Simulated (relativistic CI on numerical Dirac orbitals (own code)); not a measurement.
Calculated levels, Th⁵⁴⁺

Method of calculation: Dirac-Coulomb-Breit CI, orbitals from a KLI potential per configuration, a model potential for QED, unscaled Slater integrals (own radial code, finite nucleus).

CI space (outside the closed core [Ar] 3d10): 4s2 4p6, 4s2 4p5 4d, 4s2 4p5 4f, 4s 4p6 4d, 4s 4p6 4f, 4p6 4d 4f, 4s2 4p5 5s, 4s2 4p5 5p, 4s2 4p5 5d, 4s 4p6 5s, 4s2 4p5 5f, 4s 4p6 5p, 4s2 4p5 5g, 4s 4p6 5d, 4p6 4f 5s, 4s2 4p5 6s, 4s 4p6 5f, 4s2 4p5 6p, 4s 4p6 5g, 4s2 4p5 6d, 4s2 4p5 6f, 4p6 4d2, 4p5 4d3, 4p5 4d2 4f, 4p5 4d2 5s, 4p5 4d2 5p, 4p6 4f2, 4p5 4d 4f2, 4p5 4f3, 4p5 4f2 5s, 4p5 4f2 5p, 4p6 4d 5s, 4p5 4d 4f 5s, 4p5 4d 5s2, 4p5 4d 5s 5p. Double excitations out of closed p, d and f shells are left out; levels of such configurations are missing from the list, as are those of other unlisted configurations, and high levels can miss mixing partners. These lack a partner that the ground configuration has and come out too high: 4s2 4p5 5d, 4s2 4p5 5f, 4s2 4p5 5g, 4s2 4p5 6s, 4s2 4p5 6p.

| No. | Configuration | Term | J | E (Ry) | % | Next component (%) | Landé g |
| --- | --- | --- | --- | --- | --- | --- | --- |
| 1 | 4s2 4p6 | 1S | 0 | 0.000 | 100 |  |  |
| 2 | 4s2 4p5 4d | 3P° | 0 | 15.169 | 100 |  |  |
| 3 | 4s2 4p5 4d | 3P° | 1 | 15.717 | 67 | 31 3D° | 1.170 |
| 4 | 4s2 4p5 4d | 3F° | 3 | 15.911 | 56 | 37 1F° | 1.063 |
| 5 | 4s2 4p5 4d | 3D° | 2 | 16.062 | 53 | 19 3F° | 1.067 |
| 6 | 4s2 4p5 4d | 3F° | 4 | 19.570 | 100 |  | 1.243 |
| 7 | 4s2 4p5 4d | 1D° | 2 | 19.828 | 47 | 43 3P° | 1.201 |
| 8 | 4s2 4p5 4d | 3D° | 3 | 20.355 | 70 | 28 1F° | 1.227 |
| 9 | 4s2 4p5 4d | 1P° | 1 | 22.070 | 53 | 26 3D° | 0.967 |
| 10 | 4s2 4p5 4d | 3F° | 2 | 35.317 | 73 | 21 1D° | 0.761 |
| 11 | 4s2 4p5 4d | 1P° | 1 | 37.276 | 45 | 42 3D° | 0.840 |
| 12 | 4s2 4p5 4f | 3D | 1 | 38.173 | 98 | 2 4s 4p6 4d 3D | 0.493 |
| 13 | 4s2 4p5 4f | 3D | 2 | 38.751 | 65 | 33 3F | 0.994 |
| 14 | 4s2 4p5 4f | 3G | 4 | 38.859 | 55 | 41 1G | 1.030 |
| 15 | 4s2 4p5 4f | 3F | 3 | 39.183 | 53 | 23 3G | 1.004 |
| 16 | 4s2 4p5 4d | 3P° | 2 | 39.420 | 45 | 37 3D° | 1.273 |
| 17 | 4s2 4p5 4d | 3F° | 3 | 39.669 | 43 | 34 1F° | 1.104 |
| 18 | 4s2 4p5 4f | 3G | 5 | 39.802 | 100 |  | 1.193 |
| 19 | 4s2 4p5 4f | 1F | 3 | 40.078 | 47 | 40 3D | 1.126 |
| 20 | 4s2 4p5 4f | 3F | 4 | 40.483 | 70 | 26 1G | 1.170 |
| 21 | 4s2 4p5 4f | 1D | 2 | 40.591 | 64 | 22 3F | 0.943 |
| 22 | 4s 4p6 4d | 3D | 1 | 47.603 | 98 | 2 4s2 4p5 4f 3D | 0.492 |
| 23 | 4s 4p6 4d | 3D | 2 | 47.856 | 69 | 29 1D | 1.106 |
| 24 | 4s 4p6 4d | 3D | 3 | 51.378 | 98 | 1 4s2 4p5 4f 3F | 1.320 |
| 25 | 4s 4p6 4d | 1D | 2 | 52.202 | 71 | 29 3D | 1.040 |
| 26 | 4s2 4p5 4f | 3G | 3 | 58.417 | 72 | 20 1F | 0.820 |
| 27 | 4s2 4p5 4f | 3F | 2 | 59.082 | 44 | 35 1D | 0.881 |
| 28 | 4s2 4p5 4f | 3D | 3 | 59.742 | 52 | 30 3F | 1.194 |
| 29 | 4s2 4p5 4f | 3G | 4 | 59.770 | 40 | 34 1G | 1.078 |
| 30 | 4s 4p6 4f | 3F° | 2 | 70.476 | 100 |  | 0.660 |
| 31 | 4s 4p6 4f | 3F° | 3 | 70.644 | 76 | 24 1F° | 1.056 |
| 32 | 4s 4p6 4f | 3F° | 4 | 71.632 | 100 |  | 1.243 |
| 33 | 4s 4p6 4f | 1F° | 3 | 72.025 | 76 | 24 3F° | 1.014 |
| 34 | 4s2 4p5 5s | 3P° | 2 | 85.647 | 100 |  | 1.493 |
| 35 | 4s2 4p5 5s | 1P° | 1 | 85.846 | 66 | 34 3P° | 1.161 |
| 36 | 4s2 4p5 5p | 3P | 1 | 90.903 | 49 | 32 3S | 1.517 |
| 37 | 4s2 4p5 5p | 3D | 2 | 90.993 | 50 | 33 1D | 1.157 |
| 38 | 4p6 4d2 | 3F | 2 | 95.341 | 72 | 24 1D | 0.770 |
| 39 | 4p6 4d2 | 3P | 0 | 96.256 | 67 | 32 1S |  |
| 40 | 4p6 4d2 | 3F | 3 | 99.227 | 99 | 1 4p5 4d2 4f 3F | 1.076 |
| 41 | 4s2 4p5 5p | 1P | 1 | 99.618 | 55 | 36 3S | 1.313 |
| 42 | 4s2 4p5 5p | 3D | 3 | 99.632 | 100 |  | 1.327 |
| 43 | 4p6 4d2 | 3P | 2 | 99.642 | 50 | 28 1D | 1.170 |
| 44 | 4p6 4d2 | 1G | 4 | 99.780 | 73 | 27 3F | 1.059 |
| 45 | 4p6 4d2 | 3P | 1 | 99.793 | 99 | 1 4p5 4d2 4f 3P | 1.494 |
| 46 | 4s2 4p5 5p | 3P | 2 | 99.952 | 67 | 33 1D | 1.329 |
| 47 | 4s2 4p5 5p | 1S | 0 | 100.704 | 62 | 38 3P |  |
| 48 | 4p6 4d2 | 3F | 4 | 103.444 | 73 | 27 1G | 1.176 |
| 49 | 4p6 4d2 | 1D | 2 | 103.788 | 47 | 46 3P | 1.203 |
| 50 | 4p6 4d2 | 1S | 0 | 104.756 | 68 | 32 3P |  |
| 51 | 4s2 4p5 5s | 3P° | 0 | 105.300 | 95 | 4 4s2 4p5 5d 3P° |  |
| 52 | 4s2 4p5 5s | 3P° | 1 | 105.464 | 65 | 34 1P° | 1.322 |
| 53 | 4s2 4p5 5d | 3P° | 0 | 107.483 | 95 | 5 4s2 4p5 5s 3P° |  |
| 54 | 4s2 4p5 5d | 3P° | 1 | 107.684 | 60 | 34 3D° | 1.130 |
| 55 | 4s2 4p5 5d | 3F° | 3 | 107.719 | 53 | 41 1F° | 1.057 |
| 56 | 4s2 4p5 5d | 3D° | 2 | 107.908 | 54 | 18 3F° | 1.074 |
| 57 | 4s2 4p5 5d | 3F° | 4 | 109.489 | 100 |  | 1.245 |
| 58 | 4s2 4p5 5d | 1D° | 2 | 109.604 | 48 | 41 3P° | 1.197 |
| 59 | 4s2 4p5 5d | 1P° | 1 | 109.613 | 63 | 22 3P° | 1.038 |
| 60 | 4s2 4p5 5d | 3D° | 3 | 109.798 | 71 | 26 1F° | 1.236 |
| 61 | 4p5 4d3(2D) | 3D° | 2 | 110.523 | 28 | 18 5F° | 1.094 |
| 62 | 4s2 4p5 5p | 3D | 1 | 110.656 | 73 | 24 1P | 0.659 |
| 63 | 4p5 4d3(4F) | 5D° | 1 | 110.762 | 26 | 22 3P° | 1.018 |
| 64 | 4p5 4d3(4F) | 5D° | 0 | 110.881 | 47 | 46 3P° |  |
| 65 | 4p5 4d3(2D) | 3F° | 3 | 111.025 | 25 | 17 3G° | 1.063 |
| 66 | 4s2 4p5 5p | 3P | 0 | 111.441 | 62 | 38 1S |  |
| 67 | 4p5 4d3(4F) | 5F° | 3 | 113.999 | 37 | 24 5D° | 1.278 |
| 68 | 4p5 4d3(4P) | 5S° | 2 | 114.244 | 28 | 22 3P° | 1.536 |
| 69 | 4p5 4d3(4F) | 5G° | 4 | 114.291 | 32 | 23 5F° | 1.192 |
| 70 | 4p5 4d3(4F) | 5D° | 2 | 114.478 | 38 | 35 3F° | 1.088 |

Energies count from the lowest computed level; ° marks odd parity. Percentages are summed over parent terms; the parents shown are those of the largest component, closed shells are left out there.

The mean weight of the leading LS term, summed over parents, in these 70 levels is 66 %, and that of the leading jj configuration (from the same eigenvectors) 98 %, so jj coupling describes them better and the LS labels are nominal.

At this charge energies of transitions that change n are usually good to better than 1 %, and those within a shell (Δn = 0) to a few per cent.

LS names give the leading component of a level, which can be under half, so a name can repeat, a term be missing and a line seem to break the LS rules.

The calculation behind this took 3.6 s of wall time on one thread of Intel Xeon 6975P-C (Granite Rapids). The host was shared, so the time is rough.
